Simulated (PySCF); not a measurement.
Compound: pivaloyl fluoride, C5H9FO.
Atom-mapped SMILES: `[CH3:1][C:2]([CH3:3])([CH3:4])[C:5](=[O:6])[F:7]` (hydrogens: H8, H9, H10 on C1; H11, H12, H13 on C3; H14, H15, H16 on C4)

The same species was optimised twice, with GFN2-xTB and with PBE0-D3(BJ)/def2-SVP (PySCF), and the same property calculations (PySCF, gas phase) were run on both structures.

```csv
coordinate,GFN2-xTB,PBE0-D3(BJ)/def2-SVP,change
C5–F7 (Å),1.370,1.347,-0.023
C2–C5 (Å),1.504,1.513,+0.009
C5=O6 (Å),1.179,1.183,+0.004
C1–C2 (Å),1.528,1.525,-0.003
C2–C3 (Å),1.535,1.535,0.000
C2–C4 (Å),1.535,1.535,0.000
C2–C5–O6 (°),130.3,128.5,-1.8
O6–C5–F7 (°),118.5,120.0,+1.5
C4–C2–C5 (°),108.2,108.6,+0.4
C3–C2–C5 (°),108.3,108.1,-0.2
C3–C2–C4 (°),110.1,109.9,-0.2
C2–C5–F7 (°),111.3,111.5,+0.2
C1–C2–C5 (°),108.8,108.6,-0.2
C1–C2–C4 (°),110.7,110.8,+0.1
C1–C2–C5–O6 (°),0,1,+1
```

Rotational constants: A = 3313, B = 2384, C = 1992 MHz (GFN2-xTB) against A = 3304, B = 2390, C = 1994 MHz (PBE0-D3(BJ)/def2-SVP). Point groups within 0.08 Å: Cs and Cs. Atoms that the bonding makes alike are paired by their places after alignment.

On the GFN2-xTB structure: HOMO (eV) -8.73 [PBE0/pcSseg-1]; LUMO (eV) -0.30 [PBE0/pcSseg-1]; dipole (D) 3.13 [PBE0/pcSseg-1]; GIAO shielding of C1/C3/C4 (mean) (ppm) 158.8 [PBE0/pcSseg-1]; GIAO shielding of C2 (ppm) 146.6 [PBE0/pcSseg-1]; GIAO shielding of C5 (ppm) 9.3 [PBE0/pcSseg-1]; GIAO shielding of O6 (ppm) -112.9 [PBE0/pcSseg-1]; GIAO shielding of F7 (ppm) 144.9 [PBE0/pcSseg-1].

What do these properties become on the PBE0-D3(BJ)/def2-SVP structure?

```json
{"property": "HOMO (eV)", "level": "PBE0/pcSseg-1", "on GFN2-xTB": "-8.73", "on PBE0-D3(BJ)/def2-SVP": "-8.65", "change": "+0.08"}
{"property": "LUMO (eV)", "level": "PBE0/pcSseg-1", "on GFN2-xTB": "-0.30", "on PBE0-D3(BJ)/def2-SVP": "-0.26", "change": "+0.04"}
{"property": "dipole (D)", "level": "PBE0/pcSseg-1", "on GFN2-xTB": "3.13", "on PBE0-D3(BJ)/def2-SVP": "3.03", "change": "-0.10"}
{"property": "energy, GFN2-xTB geometry as zero (kcal/mol)", "level": "PBE0/pcSseg-1", "on GFN2-xTB": "0.0", "on PBE0-D3(BJ)/def2-SVP": "-0.3", "change": "-0.3"}
{"property": "GIAO shielding of C1/C3/C4 (mean) (ppm)", "level": "PBE0/pcSseg-1", "on GFN2-xTB": "158.8", "on PBE0-D3(BJ)/def2-SVP": "156.6", "change": "-2.2"}
{"property": "GIAO shielding of C2 (ppm)", "level": "PBE0/pcSseg-1", "on GFN2-xTB": "146.6", "on PBE0-D3(BJ)/def2-SVP": "145.7", "change": "-0.9"}
{"property": "GIAO shielding of C5 (ppm)", "level": "PBE0/pcSseg-1", "on GFN2-xTB": "9.3", "on PBE0-D3(BJ)/def2-SVP": "8.7", "change": "-0.6"}
{"property": "GIAO shielding of O6 (ppm)", "level": "PBE0/pcSseg-1", "on GFN2-xTB": "-112.9", "on PBE0-D3(BJ)/def2-SVP": "-114.1", "change": "-1.2"}
{"property": "GIAO shielding of F7 (ppm)", "level": "PBE0/pcSseg-1", "on GFN2-xTB": "144.9", "on PBE0-D3(BJ)/def2-SVP": "153.7", "change": "+8.8"}
```

The heavy atoms differ by 0.017 Å rms after alignment (one structure mirrored). Among bonds between heavy atoms C5–F7 changes most (-0.023 Å). Changes are differences of the printed values. Neither structure is proved a minimum here.

Conformer computed: `[CH3:1][C:2]([CH3:3])([CH3:4])[C:5](=[O:6])[F:7]`: C1–C2–C5–O6 1°.

Wall-clock times with 16 atoms in the input: PBE0/pcSseg-1 NMR shielding (2 runs), 23 s each; PBE0-D3(BJ)/def2-SVP geometry optimisation, 75 s. They ran on one thread of Arm Neoverse V1 (where recorded). The times give a sense of scale, and aren't a controlled comparison. Some hosts were shared, so the times are rough.
